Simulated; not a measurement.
Results of a calculation; reference values are marked as such.
Spin polarisation of the 5f7 shell in Cm3+. Start: [Rn] 5f(up 3.5, down 3.5); electrons of 5f are moved from spin down to spin up, other shells keep equal spins. Level of theory: non-relativistic Kohn-Sham, PBE, spin-polarised, spherical densities, point nucleus (a radial shooting solver on a logarithmic mesh with Libxc functionals).

moment (Bohr magnetons),E - E(0) (eV),e(5f up) (eV),e(5f down) (eV),6p down minus up (eV),6s down minus up (eV),5d down minus up (eV)
0,0.000,-37.801,-37.801,0.000,0.000,0.000
1,-0.158,-38.108,-37.476,0.321,0.405,0.652
2,-0.632,-38.397,-37.132,0.642,0.810,1.305
3,-1.423,-38.668,-36.768,0.964,1.217,1.959
4,-2.532,-38.920,-36.384,1.289,1.627,2.615
5,-3.961,-39.155,-35.978,1.616,2.040,3.273
6,-5.710,-39.372,-35.551,1.946,2.458,3.933
7,-7.782,-39.570,-35.101,2.279,2.880,4.597

At moment 7 the spin-polarisation energy is -7.782 eV and the 5f exchange splitting 4.469 eV, that is 0.638 eV per Bohr magneton; E = -I m^2/4 would give I = 0.635 eV.

Run times: 8 timed runs behind this took 0.35 to 0.37 s of wall time each (median 0.36 s), on one thread (processor not recorded).
